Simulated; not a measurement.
Nudged elastic band run: AlH$_{7}$O$_{4}$

input.yaml

```yaml
crystal:
  periodic: [false, false, false]
  atoms:
    - { symbol: Al, position_ang: [-0.38095, -0.83087, -0.233919] }
    - { symbol: H, position_ang: [0.90704, -0.529465, -1.161516] }
    - { symbol: O, position_ang: [-0.066549, -2.178449, 0.783051] }
    - { symbol: O, position_ang: [-1.954331, -0.493815, -0.881544] }
    - { symbol: H, position_ang: [0.355501, 1.348482, 0.600443] }
    - { symbol: O, position_ang: [-0.457896, 0.796471, 0.815246] }
    - { symbol: H, position_ang: [1.688058, 0.944779, -0.691329] }
    - { symbol: O, position_ang: [1.751532, 1.717067, -0.090143] }
    - { symbol: H, position_ang: [-0.704246, -2.511925, 1.415812] }
    - { symbol: H, position_ang: [-2.425803, -1.061363, -1.49099] }
    - { symbol: H, position_ang: [-1.245472, 1.255653, 0.485676] }
    - { symbol: H, position_ang: [2.533116, 1.543435, 0.449113] }
basis:
  gaussian: { orbitals: def2-SVP }
hamiltonian:
  xc: pbe0
  dispersion: d4
neb:
  order_check: false
  images: 5
  f_tol: 0.05
  max_iterations: 60
  final_atoms:
    - { symbol: Al, position_ang: [-0.74504587, 0.11848635, 0.24101015] }
    - { symbol: H, position_ang: [1.9894886, -1.5412361, -1.23657274] }
    - { symbol: O, position_ang: [0.51654953, -1.04415083, 0.51209903] }
    - { symbol: O, position_ang: [-1.83465177, -0.02435827, -1.07023786] }
    - { symbol: H, position_ang: [0.39586835, 2.03598873, 0.76912738] }
    - { symbol: O, position_ang: [-1.34353902, 0.99468114, 1.60772865] }
    - { symbol: H, position_ang: [2.47116188, -1.68105219, -1.81436801] }
    - { symbol: O, position_ang: [0.65532834, 1.48613302, 0.00766695] }
    - { symbol: H, position_ang: [0.38212672, -1.94644149, 0.80323644] }
    - { symbol: H, position_ang: [-1.6510064, -0.53779291, -1.85718846] }
    - { symbol: H, position_ang: [-2.2756038, 1.15825426, 1.75420445] }
    - { symbol: H, position_ang: [1.43932346, 0.98148829, 0.28319404] }
  initial_path:
    images:
      - { positions_ang: [[-0.38095, -0.83087, -0.233919], [0.90704, -0.529465, -1.161516], [-0.066549, -2.178449, 0.783051], [-1.954331, -0.493815, -0.881544], [0.355501, 1.348482, 0.600443], [-0.457896, 0.796471, 0.815246], [1.688058, 0.944779, -0.691329], [1.751532, 1.717067, -0.090143], [-0.704246, -2.511925, 1.415812], [-2.425803, -1.061363, -1.49099], [-1.245472, 1.255653, 0.485676], [2.533116, 1.543435, 0.449113]] }
      - { positions_ang: [[-0.45515177, -0.85571125, -0.18239113], [0.97767415, -0.49355358, -1.09950361], [-0.13409064, -2.17530331, 0.82352209], [-1.89883301, -0.54776763, -0.98321257], [0.41786873, 1.38449785, 0.55047416], [-0.4705367, 0.85667584, 0.88181514], [1.6031284, 0.78879405, -0.70232671], [1.70090915, 1.69408627, -0.1392054], [-0.53156667, -2.63274169, 1.45215429], [-2.43923663, -0.9359064, -1.60765405], [-1.23615586, 1.35324231, 0.57974171], [2.46599086, 1.56368755, 0.42648608]] }
      - { positions_ang: [[-0.52935354, -0.8805525, -0.13086326], [1.04830831, -0.45764217, -1.03749121], [-0.20163229, -2.17215762, 0.86399318], [-1.84333503, -0.60172027, -1.08488114], [0.48023646, 1.4205137, 0.50050531], [-0.48317741, 0.91688068, 0.94838429], [1.51819881, 0.6328091, -0.71332441], [1.65028631, 1.67110555, -0.18826779], [-0.35888735, -2.75355838, 1.48849657], [-2.45267027, -0.8104498, -1.72431811], [-1.22683972, 1.45083162, 0.67380743], [2.39886572, 1.58394009, 0.40385915]] }
      - { positions_ang: [[-0.60355531, -0.90539376, -0.0793354], [1.11894246, -0.42173075, -0.97547882], [-0.26917393, -2.16901193, 0.90446427], [-1.78783704, -0.6556729, -1.18654971], [0.54260418, 1.45652954, 0.45053647], [-0.49581811, 0.97708552, 1.01495343], [1.43326921, 0.47682415, -0.72432212], [1.59966346, 1.64812482, -0.23733019], [-0.18620802, -2.87437507, 1.52483886], [-2.4661039, -0.6849932, -1.84098216], [-1.21752358, 1.54842093, 0.76787314], [2.33174059, 1.60419264, 0.38123223]] }
      - { positions_ang: [[-0.65071883, -0.56410039, 0.02744645], [1.4091245, -0.7948992, -1.06251013], [-0.00726611, -1.79405823, 0.77367585], [-1.80344195, -0.44523469, -1.14777909], [0.49369224, 1.64968261, 0.55673344], [-0.77839175, 0.98295073, 1.21254517], [1.77923343, -0.24246796, -1.08767075], [1.28488509, 1.59412755, -0.15566448], [0.00323689, -2.56506388, 1.28430472], [-2.19440473, -0.63592643, -1.84638426], [-1.57021699, 1.41836537, 1.09665024], [2.03426821, 1.39662452, 0.34855283]] }
      - { positions_ang: [[-0.69788235, -0.22280702, 0.1342283], [1.69930655, -1.16806765, -1.14954143], [0.25464171, -1.41910453, 0.64288744], [-1.81904686, -0.23479648, -1.10900848], [0.44478029, 1.84283567, 0.66293041], [-1.06096539, 0.98881593, 1.41013691], [2.12519765, -0.96176008, -1.45101938], [0.97010671, 1.54013029, -0.07399876], [0.19268181, -2.25575268, 1.04377058], [-1.92270557, -0.58685967, -1.85178636], [-1.92291039, 1.28830982, 1.42542735], [1.73679584, 1.18905641, 0.31587343]] }
      - { positions_ang: [[-0.74504587, 0.11848635, 0.24101015], [1.9894886, -1.5412361, -1.23657274], [0.51654953, -1.04415083, 0.51209903], [-1.83465177, -0.02435827, -1.07023786], [0.39586835, 2.03598873, 0.76912738], [-1.34353902, 0.99468114, 1.60772865], [2.47116188, -1.68105219, -1.81436801], [0.65532834, 1.48613302, 0.00766695], [0.38212672, -1.94644149, 0.80323644], [-1.6510064, -0.53779291, -1.85718846], [-2.2756038, 1.15825426, 1.75420445], [1.43932346, 0.98148829, 0.28319404]] }
```

Launched with:

```bash
$ dft run input.yaml --threads 2 --pin off --max-ram 3072MiB --backend cpu --events-out ev --progress --plain --runs-dir out
```

Output, in part (warnings, iteration lines, the closing report on the highest movable image, with atoms numbered from 0):

```
NEB end point (image 0): max|allowed force component| = 2.298e-2 eV/Å (the criterion of neb.relax_end_points is 1.000e-2)
NEB end point (image 6): max|allowed force component| = 1.770e-2 eV/Å (the criterion of neb.relax_end_points is 1.000e-2)
NEB iter   1: max|band force component| = 1.102e1 eV/Å  barrier→ = 2.4034 eV  barrier← = 2.9014 eV  Δτ_max = 0.2000 Å  (171 SCF iters)
NEB iter   2: max|band force component| = 2.993e0 eV/Å  barrier→ = 1.5651 eV  barrier← = 2.0631 eV  Δτ_max = 0.2000 Å  (135 SCF iters)
NEB iter   3: max|band force component| = 2.372e0 eV/Å  barrier→ = 1.3356 eV  barrier← = 1.8336 eV  Δτ_max = 0.2000 Å  (135 SCF iters)
NEB iter   4: max|band force component| = 2.747e0 eV/Å  barrier→ = 1.2926 eV  barrier← = 1.7905 eV  Δτ_max = 0.1013 Å  (138 SCF iters)
NEB iter   5: max|band force component| = 1.165e0 eV/Å  barrier→ = 1.0451 eV  barrier← = 1.5431 eV  Δτ_max = 0.2000 Å  (127 SCF iters)
NEB iter   6: max|band force component| = 1.332e0 eV/Å  barrier→ = 1.1282 eV  barrier← = 1.6262 eV  Δτ_max = 0.1000 Å  (128 SCF iters)
NEB iter   7: max|band force component| = 9.363e-1 eV/Å  barrier→ = 1.0995 eV  barrier← = 1.5975 eV  Δτ_max = 0.0998 Å  (122 SCF iters)
NEB iter   8: max|band force component| = 7.581e-1 eV/Å  barrier→ = 0.9894 eV  barrier← = 1.4873 eV  Δτ_max = 0.1006 Å  (121 SCF iters)
NEB iter   9: max|band force component| = 1.010e0 eV/Å  barrier→ = 0.7959 eV  barrier← = 1.2939 eV  Δτ_max = 0.0500 Å  (124 SCF iters)
NEB iter  10: max|band force component| = 5.530e-1 eV/Å  barrier→ = 0.6787 eV  barrier← = 1.1767 eV  Δτ_max = 0.0507 Å  (119 SCF iters)
NEB iter  11: max|band force component| = 6.521e-1 eV/Å  barrier→ = 0.6026 eV  barrier← = 1.1005 eV  Δτ_max = 0.0251 Å  (123 SCF iters)
NEB iter  12: max|band force component| = 2.857e-1 eV/Å  barrier→ = 0.5684 eV  barrier← = 1.0664 eV  CI = image 2  Δτ_max = 0.0507 Å  (120 SCF iters)
NEB iter  13: max|band force component| = 2.647e-1 eV/Å  barrier→ = 0.5460 eV  barrier← = 1.0440 eV  CI = image 2  Δτ_max = 0.0500 Å  (120 SCF iters)
NEB iter  14: max|band force component| = 3.131e-1 eV/Å  barrier→ = 0.5040 eV  barrier← = 1.0020 eV  CI = image 2  Δτ_max = 0.0504 Å  (117 SCF iters)
NEB iter  15: max|band force component| = 4.205e-1 eV/Å  barrier→ = 0.4979 eV  barrier← = 0.9958 eV  CI = image 2  Δτ_max = 0.0500 Å  (118 SCF iters)
NEB iter  16: max|band force component| = 4.160e-1 eV/Å  barrier→ = 0.4855 eV  barrier← = 0.9835 eV  CI = image 2  Δτ_max = 0.0997 Å  (116 SCF iters)
NEB iter  17: max|band force component| = 3.783e-1 eV/Å  barrier→ = 0.5079 eV  barrier← = 1.0059 eV  CI = image 2  Δτ_max = 0.1994 Å  (116 SCF iters)
NEB iter  18: max|band force component| = 5.758e-1 eV/Å  barrier→ = 0.5341 eV  barrier← = 1.0321 eV  CI = image 2  Δτ_max = 0.1973 Å  (123 SCF iters)
NEB iter  19: max|band force component| = 1.205e0 eV/Å  barrier→ = 0.5340 eV  barrier← = 1.0320 eV  CI = image 3  Δτ_max = 0.2000 Å  (127 SCF iters)
NEB iter  20: max|band force component| = 1.308e0 eV/Å  barrier→ = 0.6282 eV  barrier← = 1.1261 eV  CI = image 3  Δτ_max = 0.2000 Å  (120 SCF iters)
NEB iter  21: max|band force component| = 1.238e0 eV/Å  barrier→ = 0.8094 eV  barrier← = 1.3074 eV  CI = image 3  Δτ_max = 0.2000 Å  (128 SCF iters)
NEB iter  22: max|band force component| = 7.552e-1 eV/Å  barrier→ = 1.0654 eV  barrier← = 1.5633 eV  CI = image 3  Δτ_max = 0.2000 Å  (132 SCF iters)
NEB iter  23: max|band force component| = 2.279e0 eV/Å  barrier→ = 1.2942 eV  barrier← = 1.7922 eV  CI = image 3  Δτ_max = 0.0991 Å  (128 SCF iters)
NEB iter  24: max|band force component| = 1.045e0 eV/Å  barrier→ = 1.0167 eV  barrier← = 1.5147 eV  CI = image 3  Δτ_max = 0.1862 Å  (118 SCF iters)
NEB iter  25: max|band force component| = 3.198e-1 eV/Å  barrier→ = 1.0303 eV  barrier← = 1.5283 eV  CI = image 3  Δτ_max = 0.2000 Å  (125 SCF iters)
NEB iter  26: max|band force component| = 4.393e-1 eV/Å  barrier→ = 1.0132 eV  barrier← = 1.5111 eV  CI = image 3  Δτ_max = 0.0997 Å  (123 SCF iters)
NEB iter  27: max|band force component| = 5.468e-1 eV/Å  barrier→ = 0.9930 eV  barrier← = 1.4909 eV  CI = image 3  Δτ_max = 0.0504 Å  (124 SCF iters)
NEB iter  28: max|band force component| = 3.711e-1 eV/Å  barrier→ = 0.9822 eV  barrier← = 1.4802 eV  CI = image 3  Δτ_max = 0.0504 Å  (114 SCF iters)
NEB iter  29: max|band force component| = 2.012e-1 eV/Å  barrier→ = 0.9692 eV  barrier← = 1.4671 eV  CI = image 3  Δτ_max = 0.0995 Å  (117 SCF iters)
NEB iter  30: max|band force component| = 2.239e-1 eV/Å  barrier→ = 0.9401 eV  barrier← = 1.4380 eV  CI = image 3  Δτ_max = 0.0771 Å  (122 SCF iters)
NEB iter  31: max|band force component| = 2.324e-1 eV/Å  barrier→ = 0.9156 eV  barrier← = 1.4136 eV  CI = image 3  Δτ_max = 0.0771 Å  (123 SCF iters)
NEB iter  32: max|band force component| = 2.875e-1 eV/Å  barrier→ = 0.8820 eV  barrier← = 1.3799 eV  CI = image 3  Δτ_max = 0.0388 Å  (124 SCF iters)
NEB iter  33: max|band force component| = 2.525e-1 eV/Å  barrier→ = 0.8613 eV  barrier← = 1.3593 eV  CI = image 3  Δτ_max = 0.0387 Å  (116 SCF iters)
NEB iter  34: max|band force component| = 3.214e-1 eV/Å  barrier→ = 0.8382 eV  barrier← = 1.3362 eV  CI = image 3  Δτ_max = 0.0391 Å  (119 SCF iters)
NEB iter  35: max|band force component| = 2.320e-1 eV/Å  barrier→ = 0.8143 eV  barrier← = 1.3122 eV  CI = image 3  Δτ_max = 0.0790 Å  (116 SCF iters)
NEB iter  36: max|band force component| = 6.360e-1 eV/Å  barrier→ = 0.8057 eV  barrier← = 1.3036 eV  CI = image 3  Δτ_max = 0.0399 Å  (119 SCF iters)
NEB iter  37: max|band force component| = 4.929e-1 eV/Å  barrier→ = 0.7841 eV  barrier← = 1.2821 eV  CI = image 3  Δτ_max = 0.0777 Å  (117 SCF iters)
NEB iter  38: max|band force component| = 3.251e-1 eV/Å  barrier→ = 0.7486 eV  barrier← = 1.2465 eV  CI = image 3  Δτ_max = 0.1533 Å  (118 SCF iters)
NEB iter  39: max|band force component| = 1.835e-1 eV/Å  barrier→ = 0.6986 eV  barrier← = 1.1966 eV  CI = image 3  Δτ_max = 0.1562 Å  (124 SCF iters)
NEB iter  40: max|band force component| = 4.606e-1 eV/Å  barrier→ = 0.6670 eV  barrier← = 1.1649 eV  CI = image 3  Δτ_max = 0.0779 Å  (122 SCF iters)
NEB iter  41: max|band force component| = 2.679e-1 eV/Å  barrier→ = 0.6484 eV  barrier← = 1.1463 eV  CI = image 3  Δτ_max = 0.0785 Å  (117 SCF iters)
NEB iter  42: max|band force component| = 1.804e0 eV/Å  barrier→ = 0.6875 eV  barrier← = 1.1854 eV  CI = image 3  Δτ_max = 0.0392 Å  (123 SCF iters)
NEB iter  43: max|band force component| = 2.350e-1 eV/Å  barrier→ = 0.6425 eV  barrier← = 1.1404 eV  CI = image 3  Δτ_max = 0.0477 Å  (120 SCF iters)
NEB iter  44: max|band force component| = 1.001e-1 eV/Å  barrier→ = 0.6410 eV  barrier← = 1.1389 eV  CI = image 3  Δτ_max = 0.0193 Å  (118 SCF iters)
NEB iter  45: max|band force component| = 7.517e-2 eV/Å  barrier→ = 0.6395 eV  barrier← = 1.1375 eV  CI = image 3  Δτ_max = 0.0398 Å  (117 SCF iters)
NEB iter  46: max|band force component| = 5.190e-2 eV/Å  barrier→ = 0.6374 eV  barrier← = 1.1353 eV  CI = image 3  Δτ_max = 0.0730 Å  (114 SCF iters)
NEB iter  47: max|band force component| = 1.080e-1 eV/Å  barrier→ = 0.6362 eV  barrier← = 1.1342 eV  CI = image 3  Δτ_max = 0.0367 Å  (118 SCF iters)
NEB iter  48: max|band force component| = 4.146e-2 eV/Å  barrier→ = 0.6354 eV  barrier← = 1.1334 eV  CI = image 3  Δτ_max = 0.0000 Å  (246 SCF iters)
Total energy: -14882.29119041 eV, -546.9141136684 hartree
Atom 0 at    -0.031156    -0.356536    -0.084513 Å, force     0.005095    -0.011829    -0.010002 eV/Å
Atom 1 at     0.886950    -0.712512    -1.593318 Å, force    -0.009516    -0.001140     0.003606 eV/Å
Atom 2 at     0.439815    -1.551393     1.056646 Å, force    -0.009985    -0.012281    -0.016059 eV/Å
Atom 3 at    -1.611465    -0.171756    -0.827239 Å, force     0.000702     0.003631    -0.004708 eV/Å
Atom 4 at    -0.383501     1.921693     0.957899 Å, force     0.001281    -0.004380     0.002555 eV/Å
Atom 5 at    -0.868948     1.096461     1.087053 Å, force    -0.008607     0.010074    -0.003088 eV/Å
Atom 6 at     1.484184     0.089560    -1.068278 Å, force     0.020227     0.012823     0.019404 eV/Å
Atom 7 at     1.498941     0.819751    -0.166824 Å, force    -0.009749     0.006548    -0.014683 eV/Å
Atom 8 at    -0.150365    -2.237390     1.368723 Å, force     0.000664     0.007955     0.015464 eV/Å
Atom 9 at    -1.799488    -0.563596    -1.681637 Å, force     0.003523    -0.004383     0.001002 eV/Å
Atom 10 at    -1.655042     1.126362     0.501027 Å, force     0.004400    -0.002217     0.012768 eV/Å
Atom 11 at     2.190075     0.539357     0.450360 Å, force     0.001965    -0.004801    -0.006258 eV/Å
Dipole moment:    -0.100268     0.421787     0.072686 e Å
```

It converged. A vibrational analysis at the climbing image gives one clearly imaginary mode, 920i cm⁻¹: a first-order saddle point. The orbitals stay closed-shell, which can raise the energy where a bond breaks towards radicals; this wasn't checked here.

Final band (atoms are numbered from 1 in the order of the input):

```csv
image,path coordinate (Å),energy (eV),Al1–H2 (Å),H5–O6 (Å),H7–O8 (Å)
0,0.00,0.00,1.62,1.01,0.98
1,1.27,0.01,1.62,1.01,0.98
2,2.53,0.33,1.62,0.97,0.98
3,3.80,0.64,1.80,0.97,1.16
4,5.39,-0.14,2.56,1.63,2.19
5,6.98,-0.46,3.00,2.10,3.07
6,8.57,-0.50,3.52,2.19,4.08
```

Run time: 11 min on 2 threads of Arm Neoverse V1, with other jobs on the host, peak memory 0.24 GiB.
